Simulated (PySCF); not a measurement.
These are PBE-D3(BJ)/def2-TZVP // BP86-D3(BJ)/def2-SVP (PySCF) values and carry that method's errors. All species are isolated molecules in the gas phase. One relaxed conformer stands for a flexible species; it need not be the lowest. 

Reference species: [Ti(CH3)3(SH)] (neutral, multiplicity 1).

```json
{
  "charge on the central atom (Mulliken)": "0.99 e",
  "LUMO": "-3.14 eV",
  "coordination_number": "4",
  "mean_distance_from_the_central_atom_to_its_bonded_neighbours": "2.123 Å"
}
```

Changed species: [Ti(CH3)4] (0 of 4 CH3 replaced by SH; the reference has 1 of 4 CH3 replaced by SH).

Question: Predict the effect on the charge on the central atom (Mulliken), LUMO, coordination number and mean distance from the central atom to its bonded neighbours.

Answer: the charge on the central atom (Mulliken) rises by 0.19 e, to 1.18 e; the LUMO rises by 0.47 eV, to -2.67 eV; the coordination number is nearly the same; the mean distance from the central atom to its bonded neighbours falls by 0.052 Å, to 2.071 Å.
